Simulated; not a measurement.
Reactions of C₃H₆FNSi (`C=NC(F)=C[SiH3]`).

Computed with an electronic-structure code on PBE0-D4/def2-TZVP structures; ΔE is electronic, products minus reactants. CCSD(T)/CBS adds triple-zeta CCSD(T) − MP2 to the extrapolated MP2 energy (def2 sets, frozen cores). This one scheme is used for every species. Double bonds are as drawn, so ΔE can hold a change between cis and trans. Functionals use def2-TZVPP. def2 core potentials past Kr. For Mg, Sn outer-core shells are correlated without core-valence functions, which leaves a few kJ/mol of doubt a bond. One conformer a species, not always the lowest.

```
                                                                   reaction  CCSD(T)/CBS(def2) (kJ/mol)
      `C=N/C(F)=C/[SiH3]` + `CN[SiH2]O` → `CN([SiH3])[SiH2]O` + `C=NC(=C)F`                           ?
          `C=N/C(F)=C/[SiH3]` + `N[SiH2]F` → `F[SiH2]N[SiH3]` + `C=NC(=C)F`                         -48
   `C=N/C(F)=C/[SiH3]` + `[OH][Mg][SH]` → `[SiH3][O][Mg][SH]` + `C=NC(=C)F`                        -118
`C=N/C(F)=C/[SiH3]` + `O[Si]1(Cl)CO1` → `[SiH3]O[Si]1(Cl)CO1` + `C=NC(=C)F`                         -98
                        `C=N/C(F)=C/[SiH3]` + H–F → `F[SiH3]` + `C=NC(=C)F`                        -121
  `C=N/C(F)=C/[SiH3]` + `F[CH2][SnH3]` → `F[CH2][SnH2][SiH3]` + `C=NC(=C)F`                           ?
```

Task: Fill in the missing values. (Best estimate.)

Result: The calculation gave: `C=N/C(F)=C/[SiH3]` + `CN[SiH2]O` → `CN([SiH3])[SiH2]O` + `C=NC(=C)F`: -48.0 kJ/mol; `C=N/C(F)=C/[SiH3]` + `F[CH2][SnH3]` → `F[CH2][SnH2][SiH3]` + `C=NC(=C)F`: -28.4 kJ/mol.

Largest T1 diagnostic: 0.014, for `C=N/C(F)=C/[SiH3]`.

Wall-clock times of runs on species here (2 to 14 atoms): PBE0-D4/def2-TZVPP single point (14 runs), 0.15 to 10 s each on 2 to 4 threads, plus one NVIDIA H100 GPU for one of the runs; CCSD(T)/def2-TZVPP single point (14 runs), 0.25 s to 5.7 min each on 2 to 4 threads, plus one NVIDIA H100 GPU for 2 of the runs. They ran on various AMD EPYC, Arm Neoverse and Intel Xeon processors (where recorded). Some hosts and some GPUs were shared, so the times are rough. The program was a development build.
